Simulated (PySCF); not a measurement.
**Dipole response of Lr⁸⁴⁺ (lawrencium, charge +84)**

[Ar] 3d1, 2D determinant. Calculation: PySCF 2.14, in an even-tempered Gaussian basis (16 s from 32 bohr⁻², ratio 2.5; 13 p from 41 bohr⁻², ratio 2.5; 7 d from 41 bohr⁻², ratio 2.5; 4 f from 140 bohr⁻², ratio 2.7; 3 g from 210 bohr⁻², ratio 2.7); the spin-free X2C one-electron Hamiltonian (Gaussian nucleus). Coupled (time-dependent) response in atomic units; α is the mean over directions.

```tsv
method	mean α (bohr³)	α xx, yy, zz	C₆ (like pair)	S(−4)
UHF	0.0006552	0.0006310, 0.0006310, 0.0007037	1.915e-05	2.721e-07
PBE0	0.0006539	0.0006298, 0.0006298, 0.0007020	1.911e-05	2.708e-07
```

S(−4) is the Cauchy moment in α(ω) = α(0) + S(−4) ω² + …

Spin-orbit coupling is absent.

α(iu) at PBE0:

```csv
u (hartree),α(iu) (bohr³)
0,0.0006539
6.00,0.0006443
12.0,0.0006174
24.0,0.0005319
36.0,0.0004380
48.0,0.0003581
60.0,0.0002966
90.0,0.0002021
120,0.0001528
180,0.0001030
300,6.002e-05
```

A single London oscillator, α(iu) = α/(1 + u²/ω²), gives C₆ = (3/4) ω α². Matching the computed C₆ needs ω = 4 × 1.911e-05 / (3 × 0.0006539²) = 59.6 hartree.

For an ion, C₆ is the dispersion term alone; charge-induced terms of lower order in 1/R come first.

The components differ because the open shell of this determinant is not spherical; for a pure term their mean is the scalar polarisability.

Spin-orbit coupling, absent here, splits the open shell strongly.
